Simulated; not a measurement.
# Nudged elastic band run: Cl3F3HMo

Input:

```yaml
crystal:
  periodic: [false, false, false]
  atoms:
    - { symbol: Mo, position_ang: [-0.036068, 0.0, -0.169129] }
    - { symbol: Cl, position_ang: [0.061632, 0.0, 2.135599] }
    - { symbol: F, position_ang: [1.825464, 0.0, -0.199159] }
    - { symbol: F, position_ang: [-0.000279, 1.852757, -0.169798] }
    - { symbol: Cl, position_ang: [-2.331347, 0.0, -0.13182] }
    - { symbol: F, position_ang: [-0.000279, -1.852757, -0.169798] }
    - { symbol: Cl, position_ang: [-0.014966, 0.0, -2.475691] }
    - { symbol: H, position_ang: [-0.044159, 0.0, 5.659795] }
magnetization:
  spin_polarized: true
  initial_magnetization: 1
basis:
  gaussian: { orbitals: def2-SVP }
hamiltonian:
  xc: pbe
neb:
  order_check: false
  images: 7
  f_tol: 0.05
  max_iterations: 60
  final_atoms:
    - { symbol: Mo, position_ang: [-0.16663625, -7.148e-05, 0.02008205] }
    - { symbol: Cl, position_ang: [-0.47040852, 3.354e-05, 2.85111284] }
    - { symbol: F, position_ang: [1.62782514, 0.00060808, 0.70613538] }
    - { symbol: F, position_ang: [-0.22848722, 1.79294557, 0.41353563] }
    - { symbol: Cl, position_ang: [-2.42221532, 0.00025327, -0.49569921] }
    - { symbol: F, position_ang: [-0.228778, -1.7930935, 0.41331528] }
    - { symbol: Cl, position_ang: [0.51594684, -0.00052573, -2.12378466] }
    - { symbol: H, position_ang: [0.83275134, -0.00014976, 2.69530169] }
  initial_path:
    images:
      - { positions_ang: [[-0.036068, 0.0, -0.169129], [0.061632, 0.0, 2.135599], [1.825464, 0.0, -0.199159], [-0.000279, 1.852757, -0.169798], [-2.331347, 0.0, -0.13182], [-0.000279, -1.852757, -0.169798], [-0.014966, 0.0, -2.475691], [-0.044159, 0.0, 5.659795]] }
      - { positions_ang: [[-0.0272331, 0.0, -0.1268686], [0.04687402, 0.0, 2.24167686], [1.81141552, 0.0, -0.14996644], [-0.00039135, 1.83206775, -0.12737035], [-2.32619186, 0.0, -0.098136], [-0.00039135, -1.83206775, -0.12737035], [-0.01215746, 0.0, -2.43428962], [-0.03192641, 0.0, 5.3023235]] }
      - { positions_ang: [[-0.01839821, 0.0, -0.08460821], [0.03211603, 0.0, 2.34775471], [1.79736705, 0.0, -0.10077387], [-0.00050371, 1.8113785, -0.08494271], [-2.32103673, 0.0, -0.06445199], [-0.00050371, -1.8113785, -0.08494271], [-0.00934892, 0.0, -2.39288823], [-0.01969382, 0.0, 4.94485201]] }
      - { positions_ang: [[-0.00956331, 0.0, -0.04234781], [0.01735805, 0.0, 2.45383257], [1.78331857, 0.0, -0.05158131], [-0.00061606, 1.79068925, -0.04251506], [-2.31588159, 0.0, -0.03076799], [-0.00061606, -1.79068925, -0.04251506], [-0.00654038, 0.0, -2.35148685], [-0.00746122, 0.0, 4.58738051]] }
      - { positions_ang: [[-0.00072841, 0.0, -8.741e-05], [0.00260006, 0.0, 2.55991042], [1.76927009, 0.0, -0.00238874], [-0.00072841, 1.77, -8.741e-05], [-2.31072646, 0.0, 0.00291601], [-0.00072841, -1.77, -8.741e-05], [-0.00373184, 0.0, -2.31008546], [0.00477137, 0.0, 4.22990901]] }
      - { positions_ang: [[-0.04220537, -1.787e-05, 0.00495495], [-0.11565208, 8.39e-06, 2.63271103], [1.73390885, 0.00015202, 0.17474229], [-0.05766811, 1.77573639, 0.10331835], [-2.33859867, 6.332e-05, -0.12173779], [-0.05774081, -1.77577337, 0.10326326], [0.12618783, -0.00013143, -2.26351026], [0.21176636, -3.744e-05, 3.84625718]] }
      - { positions_ang: [[-0.08368233, -3.574e-05, 0.00999732], [-0.23390423, 1.677e-05, 2.70551163], [1.69854762, 0.00030404, 0.35187332], [-0.11460781, 1.78147279, 0.20672411], [-2.36647089, 0.00012663, -0.2463916], [-0.11475321, -1.78154675, 0.20661393], [0.2561075, -0.00026286, -2.21693506], [0.41876135, -7.488e-05, 3.46260535]] }
      - { positions_ang: [[-0.12515929, -5.361e-05, 0.01503968], [-0.35215637, 2.516e-05, 2.77831224], [1.66318638, 0.00045606, 0.52900435], [-0.17154752, 1.78720918, 0.31012987], [-2.39434311, 0.00018995, -0.3710454], [-0.1717656, -1.78732012, 0.30996461], [0.38602717, -0.0003943, -2.17035986], [0.62575634, -0.00011232, 3.07895352]] }
      - { positions_ang: [[-0.16663625, -7.148e-05, 0.02008205], [-0.47040852, 3.354e-05, 2.85111284], [1.62782514, 0.00060808, 0.70613538], [-0.22848722, 1.79294557, 0.41353563], [-2.42221532, 0.00025327, -0.49569921], [-0.228778, -1.7930935, 0.41331528], [0.51594684, -0.00052573, -2.12378466], [0.83275134, -0.00014976, 2.69530169]] }
```

Launched with:

```bash
$ dft run input.yaml --threads 4 --pin off --max-ram 5120MiB --backend cpu --events-out ev --progress --plain --runs-dir out
```

Output, in part (warnings, iteration lines, the closing report on the highest movable image, with atoms numbered from 0):

```
NEB end point (image 0): max|allowed force component| = 7.504e-3 eV/Å (the criterion of neb.relax_end_points is 1.000e-2)
NEB end point (image 8): max|allowed force component| = 2.044e-2 eV/Å (the criterion of neb.relax_end_points is 1.000e-2)
NEB iter   1: max|band force component| = 1.724e1 eV/Å  barrier→ = 0.7786 eV  barrier← = 3.1755 eV  Δτ_max = 0.2000 Å  (2784 SCF iters)
NEB iter   2: max|band force component| = 5.446e0 eV/Å  barrier→ = 0.1969 eV  barrier← = 2.5938 eV  Δτ_max = 0.2000 Å  (362 SCF iters)
NEB iter   3: max|band force component| = 2.617e0 eV/Å  barrier→ = 0.1222 eV  barrier← = 2.5191 eV  Δτ_max = 0.2000 Å  (318 SCF iters)
NEB iter   4: max|band force component| = 2.155e0 eV/Å  barrier→ = 0.0477 eV  barrier← = 2.4446 eV  Δτ_max = 0.2000 Å  (304 SCF iters)
NEB iter   5: max|band force component| = 2.665e-1 eV/Å  barrier→ = 0.0397 eV  barrier← = 2.4366 eV  CI = image 2  Δτ_max = 0.2000 Å  (291 SCF iters)
NEB iter   6: max|band force component| = 4.168e-1 eV/Å  barrier→ = 0.0462 eV  barrier← = 2.4431 eV  CI = image 2  Δτ_max = 0.0992 Å  (297 SCF iters)
NEB iter   7: max|band force component| = 9.359e-1 eV/Å  barrier→ = 0.0316 eV  barrier← = 2.4285 eV  CI = image 2  Δτ_max = 0.0502 Å  (292 SCF iters)
NEB iter   8: max|band force component| = 1.979e-1 eV/Å  barrier→ = 0.0249 eV  barrier← = 2.4218 eV  CI = image 2  Δτ_max = 0.0983 Å  (281 SCF iters)
NEB iter   9: max|band force component| = 2.103e-1 eV/Å  barrier→ = 0.0137 eV  barrier← = 2.4106 eV  CI = image 2  Δτ_max = 0.0500 Å  (282 SCF iters)
NEB iter  10: max|band force component| = 1.724e-1 eV/Å  barrier→ = 0.0093 eV  barrier← = 2.4062 eV  CI = image 2  Δτ_max = 0.0501 Å  (293 SCF iters)
NEB iter  11: max|band force component| = 1.992e-1 eV/Å  barrier→ = 0.0060 eV  barrier← = 2.4029 eV  CI = image 2  Δτ_max = 0.0251 Å  (285 SCF iters)
NEB iter  12: max|band force component| = 1.711e-1 eV/Å  barrier→ = 0.0054 eV  barrier← = 2.4023 eV  CI = image 2  Δτ_max = 0.0250 Å  (280 SCF iters)
NEB iter  13: max|band force component| = 1.102e-1 eV/Å  barrier→ = 0.0042 eV  barrier← = 2.4011 eV  CI = image 2  Δτ_max = 0.0500 Å  (283 SCF iters)
NEB iter  14: max|band force component| = 7.619e-1 eV/Å  barrier→ = 0.0024 eV  barrier← = 2.3993 eV  CI = image 1  Δτ_max = 0.0504 Å  (275 SCF iters)
NEB iter  15: max|band force component| = 6.963e-1 eV/Å  barrier→ = 0.0029 eV  barrier← = 2.3998 eV  CI = image 2  Δτ_max = 0.1017 Å  (279 SCF iters)
NEB iter  16: max|band force component| = 1.140e-1 eV/Å  barrier→ = 0.0016 eV  barrier← = 2.3984 eV  CI = image 2  Δτ_max = 0.1355 Å  (283 SCF iters)
NEB iter  17: max|band force component| = 1.163e0 eV/Å  barrier→ = 0.0002 eV  barrier← = 2.3971 eV  CI = image 1  Δτ_max = 0.0686 Å  (284 SCF iters)
NEB iter  18: max|band force component| = 2.733e-1 eV/Å  barrier→ = 0.0011 eV  barrier← = 2.3980 eV  CI = image 2  Δτ_max = 0.1376 Å  (281 SCF iters)
NEB iter  19: max|band force component| = 6.960e-1 eV/Å  barrier→ = -0.0003 eV  barrier← = 2.3966 eV  CI = image 1  Δτ_max = 0.0684 Å  (282 SCF iters)
NEB iter  20: max|band force component| = 3.742e-1 eV/Å  barrier→ = 0.0006 eV  barrier← = 2.3975 eV  CI = image 2  Δτ_max = 0.0684 Å  (275 SCF iters)
NEB iter  21: max|band force component| = 7.488e-1 eV/Å  barrier→ = -0.0002 eV  barrier← = 2.3967 eV  CI = image 1  Δτ_max = 0.0342 Å  (272 SCF iters)
NEB iter  22: max|band force component| = 2.935e-1 eV/Å  barrier→ = -0.0001 eV  barrier← = 2.3968 eV  CI = image 2  Δτ_max = 0.0685 Å  (267 SCF iters)
NEB iter  23: max|band force component| = 4.629e-1 eV/Å  barrier→ = -0.0003 eV  barrier← = 2.3966 eV  CI = image 1  Δτ_max = 0.0685 Å  (270 SCF iters)
NEB iter  24: max|band force component| = 2.329e-1 eV/Å  barrier→ = -0.0002 eV  barrier← = 2.3966 eV  CI = image 2  Δτ_max = 0.1292 Å  (273 SCF iters)
NEB iter  25: max|band force component| = 2.963e-1 eV/Å  barrier→ = -0.0003 eV  barrier← = 2.3966 eV  CI = image 1  Δτ_max = 0.1378 Å  (278 SCF iters)
NEB iter  26: max|band force component| = 3.055e-1 eV/Å  barrier→ = -0.0003 eV  barrier← = 2.3966 eV  CI = image 1  Δτ_max = 0.0500 Å  (284 SCF iters)
NEB iter  27: max|band force component| = 1.077e-1 eV/Å  barrier→ = -0.0003 eV  barrier← = 2.3966 eV  CI = image 1  Δτ_max = 0.0686 Å  (270 SCF iters)
NEB iter  28: max|band force component| = 1.284e-1 eV/Å  barrier→ = -0.0003 eV  barrier← = 2.3966 eV  CI = image 1  Δτ_max = 0.0343 Å  (268 SCF iters)
NEB iter  29: max|band force component| = 1.528e-1 eV/Å  barrier→ = -0.0002 eV  barrier← = 2.3966 eV  CI = image 1  Δτ_max = 0.0142 Å  (251 SCF iters)
NEB iter  30: max|band force component| = 8.696e-2 eV/Å  barrier→ = -0.0002 eV  barrier← = 2.3966 eV  CI = image 1  Δτ_max = 0.0065 Å  (252 SCF iters)
NEB iter  31: max|band force component| = 2.385e-2 eV/Å  barrier→ = -0.0002 eV  barrier← = 2.3966 eV  CI = image 1  Δτ_max = 0.0000 Å  (2302 SCF iters)
Total energy: -47554.13311076 eV, -1747.5821584713 hartree
Atom 0 at    -0.095232     0.000000    -0.164168 Å, force    -0.002087    -0.000000     0.000173 eV/Å
Atom 1 at    -0.230672     0.000000     2.138518 Å, force    -0.001124    -0.000000    -0.000033 eV/Å
Atom 2 at     1.759907     0.000000    -0.008836 Å, force     0.001437     0.000000     0.000073 eV/Å
Atom 3 at    -0.059308     1.852718    -0.161119 Å, force     0.000267     0.000015    -0.000002 eV/Å
Atom 4 at    -2.382526     0.000000    -0.355514 Å, force    -0.000082     0.000000    -0.000204 eV/Å
Atom 5 at    -0.059308    -1.852718    -0.161119 Å, force     0.000267    -0.000015    -0.000002 eV/Å
Atom 6 at     0.154037    -0.000000    -2.457185 Å, force     0.000587    -0.000000    -0.000040 eV/Å
Atom 7 at     0.373101    -0.000000     5.649423 Å, force     0.000735     0.000000     0.000036 eV/Å
Dipole moment:    -0.164688     0.000000    -0.010709 e Å
```

The run converged. The highest image is an end point: on this band no image between the ends rises above it.

Final band (atoms are numbered from 1 in the order of the input):

```json
{"image": "0", "path coordinate (Å)": "0.00", "energy (kcal/mol)": "0.0", "Cl2–H8 (Å)": "3.53"}
{"image": "1", "path coordinate (Å)": "0.62", "energy (kcal/mol)": "0.0", "Cl2–H8 (Å)": "3.56"}
{"image": "2", "path coordinate (Å)": "1.21", "energy (kcal/mol)": "0.0", "Cl2–H8 (Å)": "3.43"}
{"image": "3", "path coordinate (Å)": "1.80", "energy (kcal/mol)": "-0.1", "Cl2–H8 (Å)": "3.24"}
{"image": "4", "path coordinate (Å)": "2.39", "energy (kcal/mol)": "-0.3", "Cl2–H8 (Å)": "2.89"}
{"image": "5", "path coordinate (Å)": "2.98", "energy (kcal/mol)": "-1.9", "Cl2–H8 (Å)": "2.20"}
{"image": "6", "path coordinate (Å)": "3.57", "energy (kcal/mol)": "-44.9", "Cl2–H8 (Å)": "1.42"}
{"image": "7", "path coordinate (Å)": "4.15", "energy (kcal/mol)": "-54.6", "Cl2–H8 (Å)": "1.30"}
{"image": "8", "path coordinate (Å)": "4.74", "energy (kcal/mol)": "-55.3", "Cl2–H8 (Å)": "1.31"}
```

Time of the run: 19 min on 4 threads of Arm Neoverse V1 (shared host), peak memory 0.43 GiB.
